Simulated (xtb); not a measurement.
xtb input (GFN-FF):

```bash
xtb mol.xyz --gfnff --opt tight --chrg 0 --uhf 0
```
mol.xyz:
```
3

H     -0.00000000    -0.00000000    -1.94064139
N     -0.00000000    -0.00000000    -0.94059254
Si     0.00000000     0.00000000     0.60891351
```

Output:

```
           -------------------------------------------------
          |                Calculation Setup                |
           -------------------------------------------------

          ==================== Thresholds ====================
          CN  :   150.00000
          rep :   500.00000
          disp:  2500.00000
          HB1 :   250.00000
          HB2 :   450.00000

          Pauling EN used:
          Z : 1  EN :  2.20
          Z : 7  EN :  3.04
          Z :14  EN :  1.90
          electric field strengths (au): 0.000

           -------------------------------------------------
          |           Force Field Initialization            |
           -------------------------------------------------

          distances ...
          ----------------------------------------
          generating topology and atomic info file ...
          pair mat ...
          computing topology distances matrix with Floyd-Warshall algo ...
          making topology EEQ charges ...
          #fragments for EEQ constrain: 1
          ----------------------------------------
          generating topology and atomic info file ...
          pair mat ...
          computing topology distances matrix with Floyd-Warshall algo ...
          making topology EEQ charges ...
          #fragments for EEQ constrain: 1
          rings ...
          # BATM   0
          # H in HB   1
          doing iterative Hueckel for 1 subsystem(s) ...

  atom   neighbors  erfCN metchar sp-hybrid imet pi  qest     coordinates
    1  H       1    0.98   0.00         0    0    0   0.168   -0.000000   -0.000000   -3.667281
    2  N       2    1.92   0.00         1    0    0  -0.325   -0.000000   -0.000000   -1.777462
    3  Si      1    0.98   0.00         1    0    0   0.156    0.000000    0.000000    1.150680

          #atoms :   3
          #bonds :   2
          #angl  :   1
          #tors  :   0
          #nmol  :   1
          #optfrag :   1
           -------------------------------------------------
          |                   G F N - F F                   |
          |          A general generic force-field          |
          |                  Version 1.0.3                  |
           -------------------------------------------------
          Number of HB bonds (bound hydrogen)     6
          Number of HB bonds (unbound hydrogen)   0
          Number of XB bonds                      0

 E+G (total)                   0 d,  0 h,  0 min,  0.000 sec
[...]
   gradient norm :     0.0001920 Eh/α   predicted    -0.1277179E-06 (  26.24%)
   displ. norm   :     0.0003375 α      lambda       -0.3841496E-07
   maximum displ.:     0.0002808 α      in ANC's #1, #4, #3, ...

   *** GEOMETRY OPTIMIZATION CONVERGED AFTER 5 ITERATIONS ***

------------------------------------------------------------------------
 total energy gain   :        -0.0085254 Eh       -5.3498 kcal/mol
 total RMSD          :         0.0932563 a0        0.0493 Å
 total power (kW/mol):        -4.4766923 (step)********** (real)
------------------------------------------------------------------------

 ANCopt (total)                0 d,  0 h,  0 min,  0.001 sec
 optimizer setup                ...        0 min,  0.000 sec ( 10.841%)
 model hessian                  ...        0 min,  0.000 sec (  2.897%)
 ANC generation                 ...        0 min,  0.000 sec ( 12.650%)
 coordinate transformation      ...        0 min,  0.000 sec (  2.621%)
 single point calculation       ...        0 min,  0.000 sec ( 19.142%)
 optimization log               ...        0 min,  0.000 sec ( 13.963%)
 hessian update                 ...        0 min,  0.000 sec (  1.459%)
 rational function              ...        0 min,  0.000 sec ( 14.845%)

================
 final structure:
================
3
 xtb: 6.7.1
H           -0.00000000000077       -0.00000000001705       -1.97497672798915
N            0.00000000000126        0.00000000002805       -0.97604440232982
Si          -0.00000000000049       -0.00000000001100        0.67870071031897

 Bond Distances (Angstroems)
 ---------------------------
H1-N2=0.9989         N2-H1=0.9989         N2-Si3=1.6547        Si3-N2=1.6547
 N  H  Rav=0.9989 sigma=0.0000  Rmin=0.9989  Rmax=0.9989     1
 Si N  Rav=1.6547 sigma=0.0000  Rmin=1.6547  Rmax=1.6547     1

 selected bond angles (degree)
 --------------------
Si3-N2-H1=180.00

 selected dihedral angles (degree)
 ---------------------------------

           -------------------------------------------------
          |                Final Singlepoint                |
           -------------------------------------------------
         :::::::::::::::::::::::::::::::::::::::::::::::::::::
         ::                     SUMMARY                     ::
         :::::::::::::::::::::::::::::::::::::::::::::::::::::
         :: total energy              -0.457340807217 Eh    ::
         :: gradient norm              0.000192037646 Eh/a0 ::
         ::.................................................::
         :: bond energy               -0.444739810132 Eh    ::
         :: angle energy               0.000000000000 Eh    ::
         :: torsion energy             0.000000000000 Eh    ::
         :: repulsion energy           0.017048193582 Eh    ::
         :: electrostat energy        -0.028980086524 Eh    ::
         :: dispersion energy         -0.000669104143 Eh    ::
         :: HB energy                  0.000000000000 Eh    ::
         :: XB energy                  0.000000000000 Eh    ::
         :: bonded atm energy          0.000000000000 Eh    ::
         :: external energy            0.000000000000 Eh    ::
         :: add. restraining           0.000000000000 Eh    ::
         :: total charge              -0.000000000000 e     ::
         :::::::::::::::::::::::::::::::::::::::::::::::::::::

           -------------------------------------------------
          |                Property Printout                |
           -------------------------------------------------

molecular dipole:
                 x           y           z       tot (Debye)
 q only:       -0.000      -0.000       0.275       0.699
           -------------------------------------------------
          |                Geometry Summary                 |
           -------------------------------------------------

      molecular mass/u    :       43.1001427
   center of mass at/Å    :        0.0000000       0.0000000       0.0788820
  moments of inertia/u·Å² :        0.3974976E-20   0.2994414E+02   0.2994414E+02
rotational constants/cm⁻¹ :        0.4240940E+22   0.5629692E+00   0.5629692E+00

 * 2 selected distances

     #   Z          #   Z                                           value/Å
     1   1 H        2   7 N                                       0.9989324 (min)
     2   7 N        3  14 Si                                      1.6547453 (max)

 * 2 distinct bonds (by element types)

   Z      Z             #   av. dist./Å        max./Å        min./Å
   1 H    7 N           1     0.9989324     0.9989324     0.9989324
   7 N   14 Si          1     1.6547453     1.6547453     1.6547453

optimized geometry written to: xtbopt.xyz

           -------------------------------------------------
          | TOTAL ENERGY               -0.457340807217 Eh   |
          | GRADIENT NORM               0.000192037646 Eh/α |
           -------------------------------------------------
########################################################################
[WARNING] Runtime exception occurred
-1- gfnff_setup: Could not read topology file.
########################################################################

------------------------------------------------------------------------
------------------------------------------------------------------------
 total:
 SCF:
Note: The following floating-point exceptions are signalling: IEEE_UNDERFLOW_FLAG IEEE_DENORMAL
normal termination of xtb
 ANC optimizer:
```
